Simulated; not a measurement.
Consider the formal exchange of groups at the Si–C bond: `C[SiH2]C=N` + `[CH3][AlH2]` → `C[SiH2][CH2][AlH2]` + `C=N`.

Gas-phase electronic energies from the program, PBE0-D4/def2-TZVP geometries. CCSD(T)/CBS adds triple-zeta CCSD(T) − MP2 to the extrapolated MP2 energy (def2 sets, frozen cores). This one scheme is used for every species. Each species was taken in one conformer, which may not be the lowest.

```
             species  MP2/CBS(def2) energy (Eh)
        `C[SiH2]C=N`                 -424.00093
       `[CH3][AlH2]`                 -283.01601
`C[SiH2][CH2][AlH2]`                 -612.53695
               `C=N`                  -94.48959
```

Work out ΔE.

ΔE = (-612.53695) + (-94.48959) − (-424.00093) − (-283.01601) = -0.00960 Eh = -0.26 eV. CCSD(T)/CBS gives -0.24 eV.

Largest T1 diagnostic among the species: 0.012.

The D4 term adds −0.05 eV with B3LYP and −0.03 eV with PBE0; it sums over pairs of atoms, weighted by their polarisabilities, and B3LYP, whose exchange is more repulsive, gets the larger term. From PBE to PBE0 (25 % exact exchange), in def2-TZVPP and without D4, ΔE moves by −0.04 eV.

B3LYP here is the variant with VWN-RPA as its local correlation; programs differ in this.

Wall-clock times of runs on species here (5 to 13 atoms): PBE0-D4/def2-TZVPP single point (4 runs), 0.8 to 3.8 s each; CCSD(T)/def2-TZVPP single point (4 runs), 2.5 s to 7.7 min each. They ran on 2 to 4 threads of Arm Neoverse V1 or Intel Xeon Platinum 8488C (where recorded). Some hosts were shared, so the times are rough. The program was a development build.
